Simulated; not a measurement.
Reactions of CH3BOSe, SMILES `B[Se]C=O`.

Program: an electronic-structure code. Geometries: PBE0-D4/def2-TZVP. ΔE: electronic, gas phase. CCSD(T)/CBS is the MP2 limit (def2-TZVPP, def2-QZVPP) plus CCSD(T) − MP2 in def2-TZVPP, frozen cores. This one scheme is used for every species. Functionals use def2-TZVPP. For Ga, Ge, Se outer-core shells are correlated without core-valence functions, which leaves a few kJ/mol of doubt a bond. Scalar relativity is left out up to krypton. Each species was taken in one conformer, which may not be the lowest.

| reaction | PBE-D4 (kJ/mol) | MP2/CBS(def2) (kJ/mol) |
| --- | --- | --- |
| `B[Se]C=O` + `C=CB(S)Cl` → `B[Se]C=C` + `O=CB(S)Cl` | 69 | 66 |
| `B[Se]C=O` + `C=C` → `B[Se]C=C` + `C=O` | 41 | 29 |
| `B[Se]C=O` + `BNC(=O)S` → `O=C[Se]C(=O)S` + `BNB` | 7 | 7 |
| `B[Se]C=O` + `C1[SiH2][SiH2]1` → `O=C[SeH]` + `BC1[SiH2][SiH2]1` | 30 | 34 |
| `B[Se]C=O` + `OC[S][GeH3]` → `BSCO` + `O=C[Se][GeH3]` | -42 | -37 |
| `B[Se]C=O` + `[OH][GaH2]` → `B[O][GaH2]` + `O=C[SeH]` | -37 | -33 |
| `B[Se]C=O` + `N=C(N)O` → `N/C(O)=N\C=O` + `B[SeH]` | -63 | -59 |

Give the CCSD(T)/CBS values in the same order. (Best estimate.)

The program gave: 63, 30, 12, 35, -36, -37, -60 kJ/mol.

Largest T1 diagnostic: 0.017, for `O=C[Se]C(=O)S`.

Wall-clock times of runs on species here (4 to 11 atoms): PBE-D4/def2-TZVPP single point (20 runs), 0.4 to 3.9 s each; PBE0-D4/def2-TZVP vibrational analysis (17 runs), 4 s to 3.6 min each. They ran on 2 to 4 threads of various AMD EPYC, Arm Neoverse and Intel Xeon processors (where recorded). Some hosts were shared with other jobs. The program was a development build.
